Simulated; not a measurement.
Tb+, configuration [Kr] 4d10 4f9.25 5s1.75 5p6 6s1 (fractional occupations, a model configuration).

All-electron calculation, scalar-relativistic Kohn-Sham, r2SCAN, spin-polarised, spherical densities, finite nucleus; open shells are filled with parallel spins first (spin-orbit coupling, left out, can overturn this in heavy ions); meta-GGA in the generalised Kohn-Sham scheme; Fermi nuclear charge, rms radius 5.06 fm. Program: a radial shooting solver on a logarithmic mesh with Libxc functionals.

Energy parts (eV):
part                      energy
total                 -318612.32
kinetic                342886.94
electron-nucleus      -778260.94
Hartree                123740.09
exchange-correlation    -6978.41

Orbitals (lengths in bohr, moments of r in powers of bohr; r(max) is where P^2 peaks):
[
 {"orbital": "1s up", "occ.": "1", "eigenvalue (eV)": "-51934.87", "r(max)": "0.01364"},
 {"orbital": "1s down", "occ.": "1", "eigenvalue (eV)": "-51934.83", "r(max)": "0.01364"},
 {"orbital": "2s up", "occ.": "1", "eigenvalue (eV)": "-8635.566", "r(max)": "0.07746"},
 {"orbital": "2s down", "occ.": "1", "eigenvalue (eV)": "-8635.556", "r(max)": "0.07746"},
 {"orbital": "2p up", "occ.": "3", "eigenvalue (eV)": "-7670.835", "r(max)": "0.06280"},
 {"orbital": "2p down", "occ.": "3", "eigenvalue (eV)": "-7670.808", "r(max)": "0.06280"},
 {"orbital": "3s up", "occ.": "1", "eigenvalue (eV)": "-1928.400", "r(max)": "0.2195"},
 {"orbital": "3s down", "occ.": "1", "eigenvalue (eV)": "-1926.133", "r(max)": "0.2194"},
 {"orbital": "3p up", "occ.": "3", "eigenvalue (eV)": "-1629.326", "r(max)": "0.2156"},
 {"orbital": "3p down", "occ.": "3", "eigenvalue (eV)": "-1627.055", "r(max)": "0.2155"},
 {"orbital": "3d up", "occ.": "5", "eigenvalue (eV)": "-1239.351", "r(max)": "0.1767"},
 {"orbital": "3d down", "occ.": "5", "eigenvalue (eV)": "-1237.587", "r(max)": "0.1765"},
 {"orbital": "4s up", "occ.": "1", "eigenvalue (eV)": "-392.5407", "r(max)": "0.5050"},
 {"orbital": "4s down", "occ.": "1", "eigenvalue (eV)": "-387.2599", "r(max)": "0.5049"},
 {"orbital": "4p up", "occ.": "3", "eigenvalue (eV)": "-293.6654", "r(max)": "0.5272"},
 {"orbital": "4p down", "occ.": "3", "eigenvalue (eV)": "-288.3696", "r(max)": "0.5270"},
 {"orbital": "4d up", "occ.": "5", "eigenvalue (eV)": "-157.4184", "r(max)": "0.5475"},
 {"orbital": "4d down", "occ.": "5", "eigenvalue (eV)": "-152.0651", "r(max)": "0.5471"},
 {"orbital": "4f up", "occ.": "7", "eigenvalue (eV)": "-10.6109", "r(max)": "0.5568"},
 {"orbital": "4f down", "occ.": "2.25", "eigenvalue (eV)": "-5.8435", "r(max)": "0.5592"},
 {"orbital": "5s up", "occ.": "1", "eigenvalue (eV)": "-56.4192", "r(max)": "1.180"},
 {"orbital": "5s down", "occ.": "0.75", "eigenvalue (eV)": "-53.4524", "r(max)": "1.196"},
 {"orbital": "5p up", "occ.": "3", "eigenvalue (eV)": "-32.9150", "r(max)": "1.341"},
 {"orbital": "5p down", "occ.": "3", "eigenvalue (eV)": "-30.8402", "r(max)": "1.365"},
 {"orbital": "5d up", "occ.": "0", "eigenvalue (eV)": "-7.2315", "r(max)": "1.982"},
 {"orbital": "5d down", "occ.": "0", "eigenvalue (eV)": "-5.9265", "r(max)": "1.993"},
 {"orbital": "6s up", "occ.": "1", "eigenvalue (eV)": "-9.3024", "r(max)": "3.325"},
 {"orbital": "6s down", "occ.": "0", "eigenvalue (eV)": "-7.3543", "r(max)": "3.454"},
 {"orbital": "6p up", "occ.": "0", "eigenvalue (eV)": "-5.6061", "r(max)": "3.998"},
 {"orbital": "6p down", "occ.": "0", "eigenvalue (eV)": "-4.6948", "r(max)": "5.025"}
]

The highest occupied level is 4f down at -5.844 eV. The configuration is held as typed, so some empty levels lie below it. The spin density at the nucleus is 118.29 e/bohr^3 (1s 0.60, 2s -0.12, 3s -14.01, 4s 2.70, 5s 96.78, 6s 32.33).

Cost: the calculation behind this took 0.35 s (wall time) on one thread (processor not recorded).
